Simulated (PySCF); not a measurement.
CBr3, SMILES Br[C+](Br)Br, charge +1. Heavy atoms are numbered as in [C+:1]([Br:2])([Br:3])[Br:4].

The structure is a stationary point at B3LYP-D3(BJ)/def2-SVP.

The numbers are results of PBE/def2-TZVP run with PySCF, not measurements.

Atomic charges (e), one atom of each kind:

| atom | Löwdin | Mulliken | IAO | meta-Löwdin |
|---|---|---|---|---|
| C1 | -1.02 | -0.02 | (withheld) | -0.10 |
| Br2 | 0.67 | 0.34 | (withheld) | 0.37 |

Q: Fill in the missing entries. (Estimate from the structure and the level; the computed values follow.)

A: 
- C1, IAO: -0.24
- Br2, IAO: 0.41

Computed Mayer and Wiberg (Löwdin basis) orders of the bonds:
```
bond    Mayer  Wiberg
------  -----  ------
C1–Br2   1.39    2.00
C1–Br3   1.39    2.00
C1–Br4   1.39    2.00
```
